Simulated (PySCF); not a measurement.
# Basis-set dependence of excited states

Species: C3H8N2Si.
Z-matrix (Å and degrees, PBE0-D3(BJ)/def2-SVP geometry), rows numbered from 1:
```
C 
N   1  1.4350
C   2  1.2702  1  119.27
Si  3  1.8892  2  119.26  1   177.50
C   4  1.9034  3  108.58  2   -97.51
N   5  1.2728  4  126.98  3  -119.60
H   1  1.1022  2  109.15  3   122.46
H   1  1.1022  2  109.12  3  -121.99
H   1  1.1084  2  113.99  3     0.19
H   3  1.1158  2  120.73  1     0.41
H   4  1.4980  3  110.73  2   145.80
H   4  1.4906  3  109.32  2    23.29
H   5  1.1083  4  116.77  3    59.45
H   6  1.0285  5  110.68  4    -0.86
```

TDDFT with PBE0 (PySCF), vertical singlets, core orbitals frozen in the response, spherical d and f functions. One conformer (not necessarily the lowest) at the PBE0-D3(BJ)/def2-SVP geometry, without solvent, vibrations or thermal averaging.

| basis | functions | diffuse | S1 (eV) | S2 (eV) | S3 (eV) | S4 (eV) | S5 (eV) | LUMO (eV) | α (au) |
| --- | --- | --- | --- | --- | --- | --- | --- | --- | --- |
| 6-31G* | 104 | no | 4.22 | 4.46 | 5.42 | 5.82 | 6.94 | -1.04 | 69.9 |
| def2-SVP | 128 | no | 4.11 | 4.37 | 5.36 | 5.79 | 6.89 | -1.20 | 73.0 |
| 6-31+G* | 128 | yes | 4.15 | 4.42 | 5.33 | 5.71 | 6.43 | -1.41 | 79.6 |
| def2-SVPD | 188 | yes | 4.07 | 4.34 | 5.29 | 5.69 | 6.67 | -1.46 | 84.0 |
| aug-cc-pVDZ | 214 | yes | 4.10 | 4.37 | 5.29 | 5.67 | 6.24 | -1.44 | 86.6 |
| def2-TZVP | 240 | no | 4.07 | 4.35 | 5.31 | 5.71 | 6.69 | -1.42 | 81.3 |
| def2-TZVPD | 300 | yes | 4.05 | 4.32 | 5.26 | 5.65 | 6.46 | -1.49 | 85.9 |

**Question.** Compare the sets with the largest diffuse one.

**Answer.** States are compared by their number. Against the largest diffuse basis here (def2-TZVPD, itself not a converged limit), sets without diffuse functions differ by up to 0.17 eV in S1 and 0.48 eV in S5; the smaller diffuse sets differ by up to 0.10 and 0.22 eV. State by state, the largest deviation of a set without diffuse functions is S1 0.17, S2 0.14, S3 0.16, S4 0.17, S5 0.48 eV. The same number needn't mean the same state in each row. Against def2-TZVPD the polarisability deviates by -19% in 6-31G*, -15% in def2-SVP, -7% in 6-31+G*, -2% in def2-SVPD, +1% in aug-cc-pVDZ, -5% in def2-TZVP. A single + in a Pople set puts diffuse functions on heavy atoms only.

Wall-clock times with 14 atoms in the input: TDDFT PBE0/6-31G*, 10 s; TDDFT PBE0/def2-SVP, 13 s; TDDFT PBE0/6-31+G*, 15 s; TDDFT PBE0/aug-cc-pVDZ, 28 s; TDDFT PBE0/def2-TZVP, 32 s; TDDFT PBE0/def2-TZVPD, 55 s; TDDFT PBE0/def2-SVPD, 92 s. They ran on one thread of Arm Neoverse V2. The times give a sense of scale, and aren't a controlled comparison. The hosts were shared, so the times are rough.
